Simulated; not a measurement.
# One reagent, a row of partners

Four-centre ligand exchange: H₂S meets different compounds of B. Each row is one chosen step, not always the lowest open to these reactants.

Gas-phase electronic energies, without zero-point energy, by CCSD(T) at an estimated basis limit (MP2 extrapolated from triple and quadruple zeta, plus CCSD(T) − MP2 in triple zeta); the program, def2-TZVPP and QZVPP, frozen cores, on PBE0-D4/def2-TZVP structures. Extrapolation: Hartree–Fock as exp(−7.88 √X), correlation as X^−2.97. All energies, in kJ/mol, count from the separated reactants, without counterpoise correction; the start and end structures are the complexes reached by relaxing down from the saddle, and deeper ones may exist. Brackets give SMILES, or, where every atom is bracketed, only which atoms are joined. Steps whose reference was doubtful or whose search ended elsewhere are left out.

| reactants | products | broken | formed | start structure | saddle | end structure | saddle by PBE0-D4/TZ |
| --- | --- | --- | --- | --- | --- | --- | --- |
| CH₅BO₂ ([CH3][B]([OH])[OH]) + H₂S | BH₃SO₂ ([OH][B]([OH])[SH]) + CH₄ | B–C, H–S | B–S, C–H | -18.4 | 182.6 | -72.3 | 154.3 |
| BNH₄ ([BH2][NH2]) + H₂S | BH₃S ([BH2][SH]) + NH₃, still joined by a dative B–N bond | B–N, H–S | B–S, H–N | -11.5 | 92.4 | -40.6 | 68.1 |
| BNH₄O₂ ([NH2][B]([OH])[OH]) + H₂S | BH₃SO₂ ([OH][B]([OH])[SH]) + NH₃, still joined by a dative B–N bond | B–N, H–S | B–S, H–N | -15.0 | ? | 9.6 | 82.4 |
| BH₂O₂F ([OH][B]([OH])[F]) + H₂S | BH₃SO₂ ([OH][B]([OH])[SH]) + HF | B–F, H–S | B–S, F–H | -9.9 | 173.8 | 55.3 | 149.0 |

Q: What is the height of the saddle for BNH₄O₂ ([NH2][B]([OH])[OH]) + H₂S? (An estimate is asked for; the value comes from the calculation.)

A: The calculation gives: 103.7 kJ/mol relative to the separated reactants, between the members at 92.4 and 173.8; above its start structure the barrier is 103.7 − (-15.0) ≈ 118.7 kJ/mol.

Q: How do the PBE0-D4 saddles lie against the coupled-cluster estimate?

A: All lower, by 21.3 to 28.3 kJ/mol.

The T1 diagnostic stays at or below 0.013.

For scale, one of the runs: CCSD(T)/def2-TZVPP, 264 basis functions, launched by `dft run in.yaml --threads 8 --pin off --events-out ev --progress --plain --max-ram 19148MiB`. Hardware: 8 CPU threads of an Arm Neoverse V1, shared host. Wall time 2.2 min; peak host memory 6.8 GiB.
